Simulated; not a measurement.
Consider the ligand exchange at the Si–O bond: `[SiH3][O][Zn][O][SiH3]` + `CB(O)F` → `CB(F)O[SiH3]` + `[OH][Zn][O][SiH3]`.

Computed with an electronic-structure code on PBE0-D4/def2-TZVP structures; ΔE is electronic, products minus reactants. CCSD(T)/CBS adds triple-zeta CCSD(T) − MP2 to the extrapolated MP2 energy (def2 sets, frozen cores). DFT in def2-TZVPP. Scalar relativity is left out up to krypton. One conformer a species, not always the lowest.

| level | ΔE (kJ/mol) | difference from CCSD(T)/CBS |
| --- | --- | --- |
| LDA (SPW92) | 18.9 | -2.9 |
| PBE-D4 | 18.1 | -3.7 |
| revPBE | 19.1 | -2.7 |
| r2SCANh | 22.0 | 0.2 |
| BHLYP | 24.5 | 2.7 |
| LC-ωPBE | 23.8 | 2.0 |
| CCSD(T)/def2-SVP | 44.9 | 23.1 |
| HF/def2-TZVPP | 29.2 | 7.4 |
| MP2/CBS(def2) | 21.4 | -0.4 |
| CCSD/CBS(def2) | 22.7 | 0.9 |
| CCSD(T)/CBS | 21.8 | 0 |

Largest T1 diagnostic among the species: 0.016.

In def2-TZVPP, CCSD(T) changes the Hartree–Fock value by −5.3 kJ/mol (the triples alone add −0.8 kJ/mol) and MP2 changes it by −5.8 kJ/mol. From PBE to PBE0 (25 % exact exchange), in def2-TZVPP and without D4, ΔE moves by +3.9 kJ/mol.

CCSD(T)/CBS has its own doubt, a few kJ/mol, so smaller differences from it don't rank the levels.

Wall times of runs on species here: PBE0-D4/def2-TZVP vibrational analysis (4 runs), 68 s to 2.7 min each. They ran on 2 to 4 threads of various AMD EPYC and Arm Neoverse processors (where recorded), plus one NVIDIA H100 GPU for one of the runs. Some shared hosts and GPUs; development build.
